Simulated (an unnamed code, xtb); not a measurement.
One start relaxed at several levels (xtb for GFN2-xTB, else the unnamed code in def2-TZVP; correlated levels with the program's default frozen cores; the unnamed code runs restricted): [BH4O3]+ (intended: SMILES OB(O)[OH2+]), every atom displaced at random, sigma 0.10 A.

```xyz
8

O      0.9554     0.5315    -1.0802
B     -0.0677     0.3019    -0.0954
O     -1.4716     0.6190    -0.1187
O      0.4890    -0.6836     0.8806
H      0.5492     0.9365    -1.8655
H     -1.9723     0.8210     0.7403
H      1.4817    -0.9908     0.4181
H      0.0362    -1.5355     1.1210
```
Charge +1, spin multiplicity 1.

MP2 started from a stationary point reached with PBE/def2-TZVP. Bonds are judged by distance (1.2 times the sum of covalent radii, 1.32 for bridging hydrogen, 1.5 where pieces are held stiffly; atoms across a flat four-ring of two O, N, S or halogen bridges, and doubly bridged s-block atoms, are not joined).

| level | first stationary point | lowering from it (kcal/mol) | final structure | point group | B–O bonds (Å) | O–H bonds (Å) | lowest mode (cm⁻¹) | rough cost (core-s, shared machine) |
|---|---|---|---|---|---|---|---|---|
| GFN2-xTB | minimum | 0.0 | same bonds | C1 | 1.296 to 1.544 | 0.957 to 0.975 | 183 | - |
| PBE | minimum | 0.0 | same bonds | C1 | 1.327 to 1.523 | 0.971 to 0.984 | 226 | 50 |
| PBE0 | minimum | 0.0 | same bonds | C1 | 1.316 to 1.501 | 0.960 to 0.973 | 180 | 70 |
| MP2 | minimum | 0.0 | same bonds | C1 | 1.323 to 1.507 | 0.965 to 0.977 | 224 | 200 (from a pre-relaxed start) |
